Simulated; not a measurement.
Reactions of CH₄GeO₂, SMILES `C[O][Ge][OH]`.

Computed with an electronic-structure code on PBE0-D4/def2-TZVP structures; ΔE is electronic, products minus reactants. CBS: MP2 limit from def2 TZ/QZ plus the TZ coupled-cluster correction, frozen cores. This one scheme is used for every species. DFT in def2-TZVPP. Elements past krypton have def2 core potentials. For Br, Ge, Ta, W, Y outer-core shells are correlated without core-valence functions, which leaves a few kJ/mol of doubt a bond. Scalar relativity is left out up to krypton. Each species was taken in one conformer, which may not be the lowest.

| reaction | CCSD(T)/CBS(def2) (kcal/mol) |
| --- | --- |
| `C[O][Ge][OH]` + `[CH3][Zn][N](C)C` → `C[N](C)[Ge][OH]` + `C[O][Zn][CH3]` | -1.8 |
| `C[O][Ge][OH]` + `CC([SiH3])CCl` → `C[O][Ge][Cl]` + `CC([SiH3])CO` | -2.5 |
| `C[O][Ge][OH]` + `CCCS` → `C[O][Ge][SH]` + `CCCO` | 9.2 |
| `C[O][Ge][OH]` + `NC[SiH2]O` → `[NH2][Ge][OH]` + `COC[SiH2]O` | 10.4 |
| `C[O][Ge][OH]` + `[NH2][Y]([Cl])[Cl]` → `C[O][Ge][NH2]` + `[OH][Y]([Cl])[Cl]` | ? |
| `C[O][Ge][OH]` + `CCCC#N` → `C[CH2][Ge][OH]` + `COCC#N` | ? |
| `C[O][Ge][OH]` + `OB(Br)O[SiH3]` → `[OH][Ge][O][SiH3]` + `COB(O)Br` | -2.8 |
| `C[O][Ge][OH]` + CH₃SH → `C[O][Ge][S]C` + H₂O | -1.4 |
| `C[O][Ge][OH]` + `[OH][Ta]([OH])([OH])([F])[F]` → `C[O][Ta]([OH])([OH])([F])[F]` + `[OH][Ge][OH]` | ? |
| `C[O][Ge][OH]` + `C[O][W](=[NH])(=[NH])[Cl]` → `C[O][Ge][O]C` + `[NH]=[W](=[NH])([OH])[Cl]` | 2.6 |

Fill in the missing values. (Estimate.)

Computed: `C[O][Ge][OH]` + `[NH2][Y]([Cl])[Cl]` → `C[O][Ge][NH2]` + `[OH][Y]([Cl])[Cl]`: -11.9 kcal/mol; `C[O][Ge][OH]` + `CCCC#N` → `C[CH2][Ge][OH]` + `COCC#N`: +41.2 kcal/mol; `C[O][Ge][OH]` + `[OH][Ta]([OH])([OH])([F])[F]` → `C[O][Ta]([OH])([OH])([F])[F]` + `[OH][Ge][OH]`: -2.8 kcal/mol.

Largest T1 diagnostic: 0.020, for `[NH]=[W](=[NH])([OH])[Cl]`.

Wall-clock times of runs on species here (3 to 15 atoms): PBE0-D4/def2-TZVPP single point (31 runs), 0.2 to 11 s each on 2 to 4 threads, plus one NVIDIA H100 GPU for 2 of the runs; PBE0-D4/def2-TZVP vibrational analysis (24 runs), 0.8 s to 5.5 min each on 2 to 4 threads, plus one NVIDIA H100 GPU for 3 of the runs. They ran on various AMD EPYC, Arm Neoverse and Intel Xeon processors (where recorded). Some hosts and some GPUs were shared, and the program was a development build.
